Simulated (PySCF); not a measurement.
Isomers of C5H15GeN side by side.

PySCF, PBE0/def2-SVPD, density fitting, gas phase; each molecule at its own PBE0-D3(BJ)/def2-SVP geometry, one conformer. Singlet excitations by full TDDFT with frozen cores, triplets by Tamm–Dancoff TDDFT and ionisation energies by ΔSCF, from the lowest of the holes tried. 

Torsions of the conformers computed, which needn't be the lowest (atom-mapped SMILES):
- `[CH3:1][CH2:2][CH2:3][GeH2:4][N:5]([CH3:6])[CH3:7]`: C1–C2–C3–Ge4 -178°, C2–C3–Ge4–N5 55°, C3–Ge4–N5–C6 56°
- `[CH3:1][CH2:2][CH2:3][CH2:4][CH2:5][NH:6][GeH3:7]`: C1–C2–C3–C4 180°, C2–C3–C4–C5 180°, C3–C4–C5–N6 -179°, C4–C5–N6–Ge7 162°
- `[CH3:1][NH:2][GeH2:3][C:4]([CH3:5])([CH3:6])[CH3:7]`: C1–N2–Ge3–C4 165°, N2–Ge3–C4–C5 -179°
- `[CH3:1][CH2:2][CH2:3][CH2:4][N:5]([CH3:6])[GeH3:7]`: C1–C2–C3–C4 179°, C2–C3–C4–N5 174°, C3–C4–N5–C6 -172°
- `[CH3:1][CH:2]([CH3:3])[CH2:4][N:5]([CH3:6])[GeH3:7]`: C1–C2–C4–N5 60°, C2–C4–N5–C6 -165°

Reference: `CC[CH2][GeH2][N](C)C`, with HOMO energy -6.04 eV, LUMO energy 0.56 eV, lowest singlet excitation 5.45 eV, lowest triplet excitation 5.27 eV, mean polarisability 104.2 au, dipole moment 0.47 D and vertical ionisation energy 7.84 eV.

Changes against it:

```csv
molecule,Δ electronic energy (kcal/mol),Δ HOMO energy (eV),Δ LUMO energy (eV),Δ lowest singlet excitation (eV),Δ lowest triplet excitation (eV),Δ mean polarisability (au),Δ dipole moment (D),Δ vertical ionisation energy (eV)
CCCC[N](C)[GeH3],+4.1,-0.09,-0.17,-0.01,-0.11,-0.2,+0.08,+0.08
CC(C)C[N](C)[GeH3],+3.3,-0.13,-0.22,-0.02,-0.10,-1.0,-0.08,+0.09
```

Rows whose labels were lost:

```csv
row,Δ electronic energy (kcal/mol),Δ HOMO energy (eV),Δ LUMO energy (eV),Δ lowest singlet excitation (eV),Δ lowest triplet excitation (eV),Δ mean polarisability (au),Δ dipole moment (D),Δ vertical ionisation energy (eV)
P,-3.9,-0.55,-0.21,+0.16,+0.04,+0.9,+0.34,+0.65
Q,-5.3,-0.43,-0.08,+0.21,+0.10,-0.6,+0.22,+0.51
```

Q: Which row belongs to which of `CCCCC[NH][GeH3]` and `C[NH][GeH2][C](C)(C)C`?

A: P = `CCCCC[NH][GeH3]` and Q = `C[NH][GeH2][C](C)(C)C`. P and Q are told apart most clearly by the mean polarisability (+0.9 against -0.6 au).

Run times: 5 timed runs behind this (TDDFT PBE0/def2-SVPD; inputs of 22 atoms) took 2.2 to 4.3 min of wall time each (median 3 min), on one thread of various Arm Neoverse and Intel Xeon processors. The hosts were shared, so the times are rough.
